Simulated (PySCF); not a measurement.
## Heteronuclear NMR

Geometry:
```tsv
atom	x (Å)	y (Å)	z (Å)
C1	-3.239	1.446	0.555
N2	-1.914	0.931	0.311
Si3	-1.520	-0.728	0.302
N4	0.143	-0.636	-0.207
C5	1.136	-1.291	0.127
C6	2.469	-1.049	-0.569
F7	2.443	-1.468	-1.857
F8	3.461	-1.746	0.034
C9	2.860	0.451	-0.552
F10	2.845	0.917	0.701
F11	2.019	1.191	-1.266
F12	4.084	0.651	-1.036
H13	-3.750	0.790	1.255
H14	-3.184	2.445	0.991
H15	-3.839	1.499	-0.360
H16	-1.357	1.552	-0.259
H17	-1.740	-1.275	1.643
H18	-2.123	-1.602	-0.714
H19	1.196	-2.069	0.896
```

- coordinates at the GFN2-xTB level
- σ from GIAO-PBE0/pcSseg-1
- code: PySCF 2.14.0 with density-fitted response routines
- one averaged value for each set of equivalent atoms, in vacuum, no relativistic terms, single conformer

**Question.** Predict the ¹⁹F NMR data.

**Answer.** 
```json
{"atoms": "F10/F11/F12", "environment": "fluorine of a CF3 group", "σ (ppm)": "266.0", "δ (ppm)": "-79.4"}
{"atoms": "F7/F8", "environment": "fluorine of a CF2 group", "σ (ppm)": "307.1", "δ (ppm)": "-116.5"}
```

Shieldings were converted by a linear fit to measured shifts: ¹⁹F (scatter 6.0 ppm rms, 7.0 ppm with the 5 outliers that the fit left out vs CFCl3, solution or neat liquid, with a term for F on sp3 carbon). Occasional misses reach two or three times the rms, and more in compound classes unlike the fitted ones.

On a 600 MHz spectrometer ¹⁹F resonates near 564.6 MHz, so 1 ppm is 564.6 Hz.

**Question.** What are the ²⁹Si shifts?

**Answer.** 
```json
{"atoms": "Si3", "environment": "silicon bonded to 2 N, 2 H", "σ (ppm)": "382.6", "δ (ppm)": "-34.5"}
```

Shieldings were converted by a linear fit to measured shifts: ²⁹Si (scatter 8.9 ppm rms, 25.8 ppm with the 6 outliers that the fit left out vs TMS, solution or neat liquid). Occasional misses reach two or three times the rms, and more in compound classes unlike the fitted ones.

On a 500 MHz spectrometer ²⁹Si resonates near 99.3 MHz, so 1 ppm is 99.3 Hz.

**Question.** Where does ¹⁵N resonate?

**Answer.** 
```tsv
atoms	environment	σ (ppm)	δ (ppm)
N4	imine nitrogen	-159.5	-1.1
N2	nitrogen bonded to C, Si, H	251.5	-379.8
```

Shieldings were converted by a linear fit to measured shifts: ¹⁵N: δ = -148.07 − 0.921σ (rms 6.3 ppm, 71 shifts vs CH3NO2, solution or neat liquid). A few per cent of atoms miss by over 2 rms, more outside the fitted compound classes.

On a 400 MHz spectrometer ¹⁵N resonates near 40.5 MHz, so 1 ppm is 40.5 Hz.

Run time: the PBE0/pcSseg-1 NMR shielding run behind this (19 atoms in its input) took 47 s (wall time) on one thread (processor not recorded).
